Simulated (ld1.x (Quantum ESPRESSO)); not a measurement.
**Scattering properties, ultrasoft potential for Pu (Z = 94)**

```
Element                 : plutonium (Pu)
Generator               : ld1.x (Quantum ESPRESSO) 7.5
Type                    : ultrasoft
Functional              : PBE
Relativity              : scalar-relativistic
Frozen core             : [Xe] 4f14 5d10
Valence charge          : 16
Reference configuration : 5f6 6s2 6p6 6d0 7s2 7p0
Partial waves           : 6s (bound): rcut 1.80, rcutus 2.20 bohr; 7s (bound): rcut 1.80, rcutus 2.20 bohr; 6p (bound): rcut 2.30, rcutus 2.90 bohr; 7p (bound, empty): rcut 2.30, rcutus 2.90 bohr; 6d (bound, empty): rcut 3.25, rcutus 3.95 bohr; 6d channel at 0.25 Ry: rcut 3.25, rcutus 3.95 bohr; 5f (bound): rcut 0.90, rcutus 1.10 bohr; 5f channel at 0.2 Ry: rcut 0.90, rcutus 1.10 bohr
Local potential         : all-electron potential smoothed inside 2.20 bohr (lloc = -1)
Core correction         : Bessel-smoothed model core, default radius (core density twice the valence density)
Augmentation charge     : PSQ, inside the norm-conserving radii
```

The phase is arctan(r·u′/u) with u = r·R(r), unwrapped; energies in Ry, scanned from -6 to 5 Ry. A pole is an energy at which the radial function vanishes at the test radius. The pseudo phase is shifted by a multiple of π to meet the all-electron one at the reference energy, and phase errors are pseudo minus all-electron; the curves can meet again beyond the range given. Levels narrower than the energy grid can be missing from the lists of poles. Where the grid stepped over a known ghost or core level, its pole and its step of π were put in at the level’s energy.

For each channel, where are the poles, and over which energies does the pseudopotential scatter like the atom?

| channel | radius (bohr) | reference energy (Ry) | poles, all-electron | poles, pseudo | unbroken range about the reference energy with phases within 0.05 rad | phase error 1 Ry above the reference energy (rad) |
| --- | --- | --- | --- | --- | --- | --- |
| s | 4.32 | -0.28 | 0.30, 3.54 | 0.30, 2.98 | below 1.4 | +0.002 |
| p | 4.32 | -0.07 | -1.63, 1.13, 4.74 | -1.63, 1.10, 4.37 | below 2.1 | -0.006 |
| d | 4.32 | -0.10 | 0.16, 2.55 | -0.50, 0.16, 2.83 | -0.5 to 1.0 | +0.016 |
| f | 4.32 | -0.14 | -0.13, 1.79, 4.75 | -0.13, 1.79, 4.75 | the whole range | +0.000 |

Note: ghost state, extra bound levels that the all-electron valence spectrum of the same l lacks: d at -6.8 eV (s, p not tested). A true bound ghost makes a file unfit for plane-wave use. Its overlap operator is not positive definite.

Phases in the p channel:

| E (Ry) | all-electron | pseudo |
| --- | --- | --- |
| -6.00 | 1.474 | 1.474 |
| -5.74 | 1.471 | 1.471 |
| -5.48 | 1.469 | 1.469 |
| -5.22 | 1.466 | 1.466 |
| -4.96 | 1.463 | 1.463 |
| -4.70 | 1.460 | 1.460 |
| -4.44 | 1.457 | 1.457 |
| -4.18 | 1.453 | 1.453 |
| -3.92 | 1.449 | 1.449 |
| -3.66 | 1.444 | 1.444 |
| -3.40 | 1.438 | 1.438 |
| -3.14 | 1.432 | 1.432 |
| -2.88 | 1.425 | 1.425 |
| -2.62 | 1.417 | 1.417 |
| -2.36 | 1.406 | 1.406 |
| -2.10 | 1.392 | 1.392 |
| -1.84 | 1.365 | 1.365 |
| -1.58 | -1.713 | -1.713 |
| -1.32 | -1.779 | -1.779 |
| -1.06 | -1.815 | -1.815 |
| -0.80 | -1.864 | -1.865 |
| -0.54 | -1.946 | -1.946 |
| -0.28 | -2.121 | -2.123 |
| -0.02 | -2.692 | -2.705 |
| 0.24 | -3.978 | -3.994 |
| 0.50 | -4.446 | -4.453 |
| 0.76 | -4.604 | -4.609 |
| 1.02 | -4.686 | -4.692 |
| 1.28 | -4.743 | -4.751 |
| 1.54 | -4.792 | -4.805 |
| 1.80 | -4.846 | -4.868 |
| 2.06 | -4.921 | -4.969 |
| 2.32 | -5.061 | -5.214 |
| 2.58 | -5.479 | -6.311 |
| 2.84 | -6.871 | -7.391 |
| 3.10 | -7.478 | -7.628 |
| 3.36 | -7.647 | -7.721 |
| 3.62 | -7.724 | -7.773 |
| 3.88 | -7.771 | -7.808 |
| 4.14 | -7.803 | -7.834 |
| 4.40 | -7.827 | -7.857 |
| 4.66 | -7.848 | -7.877 |
| 4.92 | -7.867 | -7.898 |

The phases are scanned on a grid, which can step over a narrow ghost, so a range of agreement may be shorter than given.

Run time: the calculation behind this took 2.4 s (wall time) on one thread (processor not recorded).
